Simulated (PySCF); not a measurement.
# How methods differ on the electron affinity of Po

Po⁻ [Xe] 4f14 5d10 6s2 6p5 (2P) → Po [Xe] 4f14 5d10 6s2 6p4 (3P), as a difference of total energies. Computed with PySCF 2.14 in aug-cc-pwCVDZ-PP with ECP60MDF (6s5p4d1f, 48 functions), with scalar relativity through the core potential. Correlated levels: valence and next inner shell: nothing frozen outside the core potential. The calculations carry no spin-orbit coupling.

```csv
method,electron affinity (eV)
UHF,0.935
MP2 (valence and next inner shell),1.639
SCS-MP2 (valence and next inner shell),1.589
CCSD (valence and next inner shell),1.578
CCSD(T) (valence and next inner shell),1.637
```

How much does correlation contribute at CCSD(T) (valence and next inner shell)?

1.637 − (0.935) = 0.702 eV, measured against UHF.

Spin-orbit coupling is strong in these open shells (close to jj coupling). The scalar numbers leave it out and a first-order estimate fails, so it can dominate the gap to the real levels.
